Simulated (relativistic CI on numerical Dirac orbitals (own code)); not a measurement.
## Electric-dipole transitions in Fm66+

Computed by Dirac-Coulomb-Breit CI, KLI orbitals optimised for each configuration, a model potential for QED, unscaled Slater integrals (own radial code, finite nucleus).

CI space (outside the closed core [Ar] 3d10): 4s²4p⁴, 4s²4p³4d, 4s4p⁵, 4p⁶, 4s²4p³4f, 4s4p⁴4d, 4s4p⁴4f, 4s²4p²4d4f, 4s4p³4d², 4p⁵4d, 4p⁵4f, 4s4p³4f², 4s²4p³5s, 4p⁴4d4f, 4s²4p²4f5s, 4s²4p³5p, 4s4p³4d5s, 4p⁵5s, 4s²4p³5d, 4s4p⁴5s, 4s²4p³5f, 4s²4p³5g, 4s4p⁴5p, 4p⁴4f5s, 4s4p⁴5d, 4s²4p³6s, 4s4p⁴5f, 4s²4p²4d², 4s²4p4d³, 4s²4p4d²4f, 4s4p²4d³, 4s4p²4d²4f, 4s²4p4d²5s, 4s²4p²4f², 4s²4p4d4f², 4s²4p4f³, 4s4p²4d4f², 4s4p²4f³, 4s²4p4f²5s, 4s²4p²5s², 4s²4p4d5s², 4s²4p4f5s², 4s4p²4d5s², 4s4p²4f5s². Double excitations out of closed p, d and f shells are left out; levels of such configurations are missing from the list, as are those of other unlisted configurations, and high levels can miss mixing partners. These lack a partner that the ground configuration has and come out too high: 4s²4p³5p, 4s²4p³5d, 4s4p⁴5s, 4s²4p³5f, 4s²4p³5g.

```csv
λ vac (nm),Lower,Upper,A (s⁻¹),log gf,S velocity/length
1.5925,4s²4p³4d ³D°2 [3],4s²4p²4d² ³D1 [92],1.38e+13,0.20,1.00
1.6052,4s²4p³4d ³F°3 [6],4s²4p²4d² ³F3 [94],2.17e+13,0.77,1.00
1.6056,4s²4p³4d ³F°3 [6],4s²4p²4d² ³D2 [93],1.66e+13,0.51,0.99
1.6070,4s²4p³4d ³D°3 [9],4s²4p²4d² ³P2 [142],1.76e+13,0.53,0.99
1.6081,4s²4p³4d ³D°2 [3],4s²4p²4d² ³F2 [87],9.92e+12,0.28,1.00
1.6089,4s²4p³4d ³F°4 [7],4s²4p²4d² ³D3 [129],1.86e+13,0.70,0.99
1.6105,4s²4p²4d² ¹G4 [16],4s²4p4d³ ¹F°3 [297],1.48e+13,0.61,0.96
1.6121,4s²4p³4f ³G4 [22],4s²4p²4d4f ³D°3 [351],1.83e+13,0.70,0.94
1.6129,4s²4p³4f ³G4 [22],4s²4p²4d4f ³G°4 [349],1.48e+13,0.72,0.96
1.6150,4s²4p³4f ³G5 [24],4s²4p²4d4f ³F°4 [369],1.85e+13,0.81,0.94
1.6153,4s²4p²4d² ¹G4 [16],4s²4p²4d4f ³H°4 [295],1.10e+13,0.59,0.95
1.6169,4s²4p⁴ ³P2 [1],4s²4p³4d ³P°1 [40],2.05e+13,0.38,1.01
1.6169,4s²4p³4f ³F4 [26],4s²4p²4d4f ³D°3 [370],1.95e+13,0.73,0.94
1.6215,4s²4p³4d ³F°4 [7],4s²4p²4d² ³F4 [125],1.64e+13,0.76,1.00
1.6233,4s²4p⁴ ³P2 [1],4s²4p³4d ³D°2 [39],1.73e+13,0.53,1.01
1.6244,4s²4p³4d ³F°4 [7],4s²4p²4d² ³G5 [124],1.44e+13,0.80,1.02
1.6248,4s²4p⁴ ¹S0 [2],4s²4p³4d ³D°1 [41],1.70e+13,0.30,1.01
1.6285,4s²4p³4d ³D°2 [8],4s²4p²4d² ¹F3 [128],1.26e+13,0.55,1.01
1.6297,4s²4p⁴ ³P2 [1],4s²4p³4d ³D°3 [38],1.42e+13,0.60,1.01
1.6358,4s²4p³4f ³G5 [24],4s²4p²4d4f ³G°5 [360],1.17e+13,0.71,0.95
1.6383,4s²4p³4f ³G5 [24],4s²4p²4d4f ³H°6 [359],1.26e+13,0.82,0.98
1.6456,4s²4p⁴ ¹D2 [12],4s²4p³4d ¹F°3 [193],1.07e+13,0.48,1.01
1.6590,4s²4p³4d ³D°3 [9],4s²4p²4d² ³F4 [130],7.39e+12,0.44,1.01
1.8109,4s²4p³4d ³F°3 [6],4s4p⁴4d ³G3 [69],6.05e+12,0.32,0.97
1.8112,4s²4p²4d² ³F2 [13],4s4p³4d² ³G°3 [172],1.08e+13,0.57,0.96
1.8307,4s²4p²4d² ¹G4 [16],4s4p³4d² ³G°5 [218],6.35e+12,0.55,0.97
3.1405,4s²4p³4d ³F°3 [6],4s²4p³4f ³G4 [22],1.98e+12,0.42,1.02
3.3043,4s²4p⁴ ¹D2 [12],4s²4p³4d ¹F°3 [52],2.63e+12,0.48,1.02
3.3425,4s²4p⁴ ³P2 [1],4s²4p³4d ³D°3 [9],2.10e+12,0.39,1.03
3.4786,4s²4p³4d ³D°3 [9],4s²4p²4d² ³F4 [31],2.18e+12,0.55,1.00
```

Terms are leading LS components. Brackets give the number of a level in order of energy, since labels repeat. The list gives strong lines, with weight on those to low levels, among the lowest 400 of 11239 levels, so that lines to higher ones, which can be the strongest, are missing. Levels whose partners in the same complex of configurations lie outside the list can be far off, and so can their lines. Rates are taken at the computed energies, electric ones in the length gauge. A velocity-to-length ratio far from 1 marks an uncertain rate.

At this charge energies of transitions that change n are usually good to better than 1 %, and those within a shell (Δn = 0) to a few per cent.

LS names give the leading component of a level, which can be under half, so a name can repeat, a term be missing and a line seem to break the LS rules.

Time and hardware: the calculation behind this took 13 s of wall time on one thread of AMD EPYC 9R45 (Zen 5). The host was shared, so the time is rough.
